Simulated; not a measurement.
Charge is removed step by step from the 3s down level of At2+, starting from [Ne] 3s(up 1, down 1) 3p6 3d10 4s2 4p6 4d10 4f14 5s2 5p6 5d10 6s2 6p3. All-electron calculation, scalar-relativistic Kohn-Sham, PBE, spin-polarised, spherical densities, finite nucleus; open shells are filled with parallel spins first (spin-orbit coupling, left out, can overturn this in heavy ions); Fermi nuclear charge, rms radius 5.5391 fm. Program: a radial shooting solver on a logarithmic mesh with Libxc functionals.

| removed (e) | E - E(0) (eV) | eigenvalue (eV) | E minus straight line (eV) |
|---|---|---|---|
| 0 | 0.000 | -4259.7 | 0.000 |
| 0.25 | 1065.6 | -4278.4 | -7.075 |
| 0.5 | 2135.8 | -4297.2 | -9.453 |
| 0.75 | 3210.8 | -4316.2 | -7.104 |
| 1 | 4290.6 | -4335.2 | 0.000 |

Removing the whole electron costs 4290.6 eV by Delta-SCF, against 4259.7 eV from minus the eigenvalue at the starting occupation. Slater's transition state (half an electron removed) gives 4297.2 eV. Integrating minus the eigenvalue over the occupation (Janak's theorem) gives 4297.3 eV. In this scalar-relativistic scheme the density is built from large components alone, so the theorem holds only approximately. The mean slope of the eigenvalue, de/dn, is 75.5 eV per electron.

Run times: 5 timed runs behind this took 0.37 to 0.38 s of wall time each (median 0.38 s), on one thread (processor not recorded).
